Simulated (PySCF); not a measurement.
Isomers of C8H11N3.

All values: PBE0/pcSseg-1 (PySCF) at GFN2-xTB geometries, gas phase, one conformer each.

(1) Rank by the lowest Hirshfeld charge on any atom, lowest value first.
A. `[cH:1]1[n:2][cH:3][n:4][c:5]([CH:6]2[CH2:7][CH2:8][CH2:9][CH2:10]2)[n:11]1` with N4–C5–C6–C7 -67°, C5–C6–C7–C8 156°, C6–C7–C8–C9 -43°, C7–C8–C9–C10 35°, C8–C9–C10–C6 -14°
B. `[CH3:1][CH2:2][CH2:3][n:4]1[cH:5][c:6]([C:7]#[N:8])[c:9]([CH3:10])[n:11]1` with C1–C2–C3–N4 -66°, C2–C3–N4–C5 103°
C. `[CH:1]#[C:2][c:3]1[n:4][n:5]([CH2:6][CH3:7])[n:8][c:9]1[CH2:10][CH3:11]` with N4–N5–C6–C7 86°, N8–C9–C10–C11 106°
D. `CC(C)(C)n1ccc(C#N)n1`
E. `[CH3:1][CH2:2][C@H:3]([CH3:4])[n:5]1[n:6][cH:7][cH:8][c:9]1[C:10]#[N:11]` with C1–C2–C3–C4 -175°, C2–C3–N5–N6 60°
F. `[CH3:1][CH2:2][c:3]1[cH:4][n:5][n:6][n:7][c:8]1[CH:9]1[CH2:10][CH2:11]1` with C1–C2–C3–C4 99°, N7–C8–C9–C10 31°

(2) Rank by the highest IAO charge on any atom, highest value first.
A. `CC(C)(C)N1C=CC(C#N)=N1`
B. `[cH:1]1[n:2][cH:3][n:4][c:5]([CH:6]2[CH2:7][CH2:8][CH2:9][CH2:10]2)[n:11]1` with N4–C5–C6–C7 -67°, C5–C6–C7–C8 156°, C6–C7–C8–C9 -43°, C7–C8–C9–C10 35°, C8–C9–C10–C6 -14°
C. `[CH:1]#[C:2][c:3]1[cH:4][n:5][n:6]([C@H:7]([CH3:8])[CH2:9][CH3:10])[n:11]1` with N5–N6–C7–C8 -116°, N6–C7–C9–C10 -64°

(3) Rank by HOMO–LUMO gap, highest first.
A. `[CH2:1]=[CH:2][n:3]1[n:4][c:5]([CH3:6])[c:7]([CH:8]2[CH2:9][CH2:10]2)[n:11]1` with C1–C2–N3–N4 178°, C5–C7–C8–C9 -145°
B. `[CH2:1]=[CH:2][CH2:3][n:4]1[n:5][cH:6][c:7]([CH:8]2[CH2:9][CH2:10]2)[n:11]1` with C1–C2–C3–N4 -122°, C2–C3–N4–N5 90°, C6–C7–C8–C9 30°
C. `[CH3:1][CH2:2][c:3]1[cH:4][n:5][n:6][n:7][c:8]1[CH:9]1[CH2:10][CH2:11]1` with C1–C2–C3–C4 99°, N7–C8–C9–C10 31°
D. `CC(C)(C)n1ccc(C#N)n1`
E. `[CH3:1][CH2:2][C@H:3]([CH3:4])[n:5]1[n:6][cH:7][cH:8][c:9]1[C:10]#[N:11]` with C1–C2–C3–C4 -175°, C2–C3–N5–N6 60°
F. `[CH:1]#[C:2][c:3]1[n:4][n:5]([CH2:6][CH3:7])[n:8][c:9]1[CH2:10][CH3:11]` with N4–N5–C6–C7 86°, N8–C9–C10–C11 106°

Answers

(1) B (-0.234 e), D (-0.220 e), E (-0.209 e), A (-0.178 e), C (-0.134 e), F (-0.121 e).

(2) B (+0.290 e), C (+0.206 e), A (+0.177 e).

(3) D (6.93 eV), B (6.75 eV), E (6.55 eV), F (6.36 eV), A (5.55 eV), C (5.37 eV).

All values together:

```csv
SMILES,μ (D),HOMO (eV),LUMO (eV),lowest IAO charge (e),highest IAO charge (e),lowest Hirshfeld charge (e),highest Hirshfeld charge (e)
C#Cc1nn(CC)nc1CC,0.96,-6.90,-0.54,-0.427 (C),+0.205 (H),-0.134 (N),+0.102 (N)
CCc1cnnnc1C1CC1,5.80,-6.79,-1.43,-0.412 (C),+0.170 (H),-0.121 (N),+0.074 (C)
C#Cc1cnn([C@H](C)CC)n1,1.04,-7.10,-0.59,-0.426 (C),+0.206 (H),-0.125 (N),+0.114 (N)
C=CCn1ncc(C2CC2)n1,0.37,-6.89,-0.14,-0.306 (C),+0.173 (H),-0.142 (N),+0.094 (N)
CC[C@H](C)n1nccc1C#N,2.47,-7.70,-1.16,-0.424 (C),+0.178 (H),-0.209 (N),+0.076 (C)
C=Cn1nc(C)c(C2CC2)n1,1.36,-6.44,-0.89,-0.437 (C),+0.178 (H),-0.136 (N),+0.090 (N)
c1ncnc(C2CCCC2)n1,1.07,-7.77,-1.42,-0.333 (N),+0.290 (C),-0.178 (N),+0.149 (C)
CCCCn1ccc(C#N)n1,6.90,-7.67,-0.77,-0.415 (C),+0.178 (H),-0.216 (N),+0.075 (C)
CCCn1cc(C#N)c(C)n1,5.25,-7.35,-0.54,-0.438 (C),+0.178 (H),-0.234 (N),+0.074 (H)
CC(C)(C)n1ccc(C#N)n1,7.02,-7.57,-0.63,-0.421 (C),+0.177 (H),-0.220 (N),+0.080 (C)
```

Conformers: `[CH:1]#[C:2][c:3]1[n:4][n:5]([CH2:6][CH3:7])[n:8][c:9]1[CH2:10][CH3:11]` with N4–N5–C6–C7 86°, N8–C9–C10–C11 106°; `[CH3:1][CH2:2][c:3]1[cH:4][n:5][n:6][n:7][c:8]1[CH:9]1[CH2:10][CH2:11]1` with C1–C2–C3–C4 99°, N7–C8–C9–C10 31°; `[CH:1]#[C:2][c:3]1[cH:4][n:5][n:6]([C@H:7]([CH3:8])[CH2:9][CH3:10])[n:11]1` with N5–N6–C7–C8 -116°, N6–C7–C9–C10 -64°; `[CH2:1]=[CH:2][CH2:3][n:4]1[n:5][cH:6][c:7]([CH:8]2[CH2:9][CH2:10]2)[n:11]1` with C1–C2–C3–N4 -122°, C2–C3–N4–N5 90°, C6–C7–C8–C9 30°; `[CH3:1][CH2:2][C@H:3]([CH3:4])[n:5]1[n:6][cH:7][cH:8][c:9]1[C:10]#[N:11]` with C1–C2–C3–C4 -175°, C2–C3–N5–N6 60°; `[CH2:1]=[CH:2][n:3]1[n:4][c:5]([CH3:6])[c:7]([CH:8]2[CH2:9][CH2:10]2)[n:11]1` with C1–C2–N3–N4 178°, C5–C7–C8–C9 -145°; `[cH:1]1[n:2][cH:3][n:4][c:5]([CH:6]2[CH2:7][CH2:8][CH2:9][CH2:10]2)[n:11]1` with N4–C5–C6–C7 -67°, C5–C6–C7–C8 156°, C6–C7–C8–C9 -43°, C7–C8–C9–C10 35°, C8–C9–C10–C6 -14°; `[CH3:1][CH2:2][CH2:3][CH2:4][n:5]1[cH:6][cH:7][c:8]([C:9]#[N:10])[n:11]1` with C1–C2–C3–C4 -179°, C2–C3–C4–N5 -65°, C3–C4–N5–C6 101°; `[CH3:1][CH2:2][CH2:3][n:4]1[cH:5][c:6]([C:7]#[N:8])[c:9]([CH3:10])[n:11]1` with C1–C2–C3–N4 -66°, C2–C3–N4–C5 103°.

Run times: 10 timed runs behind this (PBE0/pcSseg-1 NMR shielding; inputs of 22 atoms) took 59 s to 3.4 min of wall time each (median 2.2 min), on one thread of various Arm Neoverse and Intel Xeon processors (where recorded). Some hosts were shared with other jobs.
